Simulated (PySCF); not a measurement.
An unknown shows these calculated signals:

1H NMR (400 MHz, computed): δ 6.78 (m, 1H), 6.51 (m, 1H), 6.37 (m, 1H), 6.26 (m, 1H), 6.18 (d, 1H), 5.35 (m, 1H), 5.25 (m, 1H), 4.44 (m, 2H), 1.99 (s, 3H), 1.97 (t, 2H).

13C{1H} NMR (computed): δ 145.1 (C), 142.7 (CH2), 142.2 (CH), 141.5 (CH), 132.4 (CH), 120.6 (CH2), 28.8 (CH3), 21.5 (CH2).

How the numbers were obtained: shielding tensors at PBE0/pcSseg-1 (GIAO), GFN2-xTB structure, in PySCF 2.14.0 with density-fitted response routines (non-relativistic Hamiltonian, single conformer, no solvent, one averaged value for each set of equivalent atoms).

Referencing at the same level of theory: 1H (σ = 31.72 ppm), 13C (σ = 186.93 ppm) vs TMS.

Q: Which of these does the molecule contain: a ketone, a benzene ring, a vinyl group CH=CH2, an aldehyde, a Si–H bond, a non-aromatic C=C double bond?

A: 
- A ketone: no.
- A benzene ring: no.
- A vinyl group CH=CH2: yes (δC 120.6, 142.2; δH 5.25 (m), 5.35 (m), 6.78 (m)).
- An aldehyde: no.
- A Si–H bond: yes (δH 4.44 (m)).
- A non-aromatic C=C double bond: yes.

The data belong to SMILES C=C/C=C(/C)C[SiH2]C=C, C₈H₁₄Si; they needn't prove each group on their own.

Carbon signals by region: 6 in the sp2 and nitrile region (100–160 ppm), 2 below 50 ppm.

Shifts are as computed. Against solution values, carbons near 30 ppm lie about +3 ppm off and those near 130 ppm about +5 ppm. Of 1211 compounds with measured shifts, 218 miss one by over three times the rms of a fit or turn the order of signals round; such compounds aren't used in these exercises. Multiplicities follow the n + 1 count of equivalent neighbours, as no J values were calculated; m marks all less simple cases, F and P coupling included.

Cost: the PBE0/pcSseg-1 NMR shielding run behind this (23 atoms in its input) needed 45 s on one thread of Intel Xeon 6975P-C, with a peak memory of 1 GiB. The host was shared, so the time is rough.
